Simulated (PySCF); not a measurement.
**Static response to an electric field**

Cu(AsMe3)(CN), C4H9AsCuN (singlet state).
Geometry (PBE0-D3(BJ)/def2-SVP, Å), atoms numbered from 1 in this order:
```xyz
16
C4H9AsCuN angstrom
Cu     0.011   -0.016   -2.292
As    -0.005   -0.010    0.011
C     -1.741   -0.173    0.861
C      1.003   -1.415    0.890
C      0.708    1.580    0.862
H     -1.639   -0.172    1.956
H     -2.215   -1.110    0.537
H     -2.378    0.666    0.549
H      0.602   -2.393    0.589
H      2.053   -1.358    0.573
H      0.942   -1.311    1.983
H      1.754    1.718    0.553
H      0.130    2.456    0.535
H      0.656    1.492    1.956
C      0.032   -0.004   -4.166
N      0.053    0.017   -5.331
```

Level: CAM-B3LYP/def2-SVPD (PySCF), static field, nuclei fixed, core orbitals frozen in the response. The polarisability tensor in these axes (au):

```
x    92.79   0.01  -0.40
y     0.01  92.76  -0.30
z    -0.40  -0.30 125.93
```

**Question.** Diagonalise the tensor; give its mean and Δα, where Δα² is half the sum of the squared differences of the eigenvalues.

**Answer.** Principal values 92.76, 92.78 and 125.94 au; mean 103.83 au = 15.39 Å³ = 17.12 × 10⁻⁴⁰ C²·m²/J; Δα = 33.17 au (32 % of the mean).

**Question.** What is the dipole moment, and where does it point?

**Answer.** (-0.12, -0.05, 11.84) D, 11.84 D in size, pointing from the negative to the positive side. Measured along this direction, the outermost atoms are N16 at the negative end and H11, H6 and H14 at the positive end.

**Question.** What would n − 1 = 2πNα be for an ideal gas of these molecules at 350 K and 1 atm, electronic part alone?

**Answer.** N = p/kT = 2.0968 × 10¹⁹ cm⁻³, so n − 1 = 2π × N × 15.39 × 10⁻²⁴ cm³ = 2027 × 10⁻⁶ at long wavelengths, for an ideal gas.

**Question.** Estimate the molar refractivity from the static electronic polarisability.

**Answer.** Lorentz–Lorenz: R = (4π/3)N_A α = 2.5225 cm³/(mol·Å³) × 15.39 Å³ = 38.8 cm³/mol, in the limit of long wavelengths.

**Question.** Find the Langevin capture rate constant for O2+ (31.990 u) meeting this molecule (208.925 u), k = 2.342 × 10⁻⁹ cm³/s × √(α in Å³ / reduced mass in u).

**Answer.** The reduced mass is 27.74 u, so k = 1.74 × 10⁻⁹ cm³/s. The formula leaves out the permanent dipole, which adds to the capture rate.

**Question.** In TDDFT the mean static polarisability is Σ f/ω² over all singlet excitations (ω in hartree). How much of it do the 15 lowest give? Their energies (eV) and oscillator strengths: 5.30, 0.0482; 5.30, 0.0482; 5.52, 0.0000; 5.56, 0.0006; 5.56, 0.0006; 5.70, 0.0000; 5.70, 0.0001; 5.95, 0.0280; 5.95, 0.0282; 5.97, 0.2055; 6.60, 0.0206; 6.60, 0.0205; 6.64, 0.0440; 6.64, 0.0005; 6.72, 0.0144.

**Answer.** They add up to 9.70 au, 9.3 % of the 103.83 au; the largest single term is 4.26 au, from the state at 5.97 eV. Terms in order: 1.27, 1.27, 0.00, 0.01, 0.01, 0.00, 0.00, 0.59, 0.59, 4.26, 0.35, 0.35, 0.74, 0.01, 0.24 au. Higher excitations give the rest. The strengths listed sum to 0.459.

**Question.** What are the principal values of the traceless quadrupole moment, Θ = ½Σq(3rr − r²1), about the centre of nuclear charge?

**Answer.** -39.09, 19.54, 19.55 D·Å. The values depend on the origin, since the dipole doesn't vanish. The electronic extent ⟨r²⟩ about the same centre is 1864 bohr², a root-mean-square distance of 2.26 Å for the 102 electrons.

Isolated species at its PBE0-D3(BJ)/def2-SVP geometry, gas phase. The calculation is non-relativistic, for arsenic too.

These values come from a run that also computed excited states. The run took 2.0 min of wall time (with the writing of density and orbital grids) on an Arm Neoverse V2 with one thread, shared host with 192 logical CPUs at a one-minute load of 43, and the process peaked at 1.4 GiB of memory.
